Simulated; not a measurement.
Pt2+, 76 electrons, occupied as [Kr] 4d10 4f14 5s2 5p5.5 5d8 6d0.5 (fractional occupations, a model configuration). Calculated with a radial shooting solver on a logarithmic mesh with Libxc functionals: Dirac Kohn-Sham, LDA (Slater exchange, Perdew-Wang correlation), spin-unpolarised, spherical densities, point nucleus; open shells fill j = l - 1/2 first.

Unscreened Slater integrals over Kohn-Sham orbitals (hartree). Large and small components are both included. Empty in this configuration: 6d5/2.

| integral | value |
|---|---|
| F0(6d3/2,6d3/2) | 0.18829 |
| F2(6d3/2,6d3/2) | 0.10246 |
| F0(6d3/2,5d5/2) | 0.24042 |
| F2(6d3/2,5d5/2) | 0.049968 |
| G2(6d3/2,5d5/2) | 0.014625 |
| G4(6d3/2,5d5/2) | 0.011901 |
| F0(6d3/2,5d3/2) | 0.24113 |
| F2(6d3/2,5d3/2) | 0.048430 |
| G0(6d3/2,5d3/2) | 0.011789 |
| G2(6d3/2,5d3/2) | 0.014535 |
| F0(6d3/2,5p3/2) | 0.24649 |
| F2(6d3/2,5p3/2) | 0.037895 |
| G1(6d3/2,5p3/2) | 0.021022 |
| G3(6d3/2,5p3/2) | 0.014612 |
| F0(6d3/2,6d5/2) | 0.18651 |
| F2(6d3/2,6d5/2) | 0.10147 |
| G2(6d3/2,6d5/2) | 0.10138 |
| G4(6d3/2,6d5/2) | 0.068611 |
| F0(5d5/2,5d5/2) | 0.58757 |
| F2(5d5/2,5d5/2) | 0.30470 |
| F4(5d5/2,5d5/2) | 0.20161 |
| F0(5d5/2,5d3/2) | 0.59712 |
| F2(5d5/2,5d3/2) | 0.30949 |
| G2(5d5/2,5d3/2) | 0.30909 |
| G4(5d5/2,5d3/2) | 0.20464 |
| F0(5d5/2,5p3/2) | 0.66866 |
| F2(5d5/2,5p3/2) | 0.33120 |
| G1(5d5/2,5p3/2) | 0.40053 |
| G3(5d5/2,5p3/2) | 0.24755 |
| F0(5d5/2,6d5/2) | 0.23654 |
| F2(5d5/2,6d5/2) | 0.048402 |
| F4(5d5/2,6d5/2) | 0.020831 |
| G0(5d5/2,6d5/2) | 0.011984 |
| G2(5d5/2,6d5/2) | 0.014785 |
| G4(5d5/2,6d5/2) | 0.011923 |
| F0(5d3/2,5d3/2) | 0.60723 |
| F2(5d3/2,5d3/2) | 0.31508 |
| F0(5d3/2,5p3/2) | 0.68346 |
| F2(5d3/2,5p3/2) | 0.34341 |
| G1(5d3/2,5p3/2) | 0.42216 |
| G3(5d3/2,5p3/2) | 0.26097 |
| F0(5d3/2,6d5/2) | 0.23724 |
| F2(5d3/2,6d5/2) | 0.046970 |
| G2(5d3/2,6d5/2) | 0.014818 |
| G4(5d3/2,6d5/2) | 0.011831 |
| F0(5p3/2,5p3/2) | 0.80120 |
| F2(5p3/2,5p3/2) | 0.43124 |
| F0(5p3/2,6d5/2) | 0.24258 |
| F2(5p3/2,6d5/2) | 0.037155 |
| G1(5p3/2,6d5/2) | 0.022030 |
| G3(5p3/2,6d5/2) | 0.015098 |
| F0(6d5/2,6d5/2) | 0.18480 |
| F2(6d5/2,6d5/2) | 0.10062 |
| F4(6d5/2,6d5/2) | 0.068142 |

Timing: the run behind this needed 0.21 s of wall time on one thread (processor not recorded).
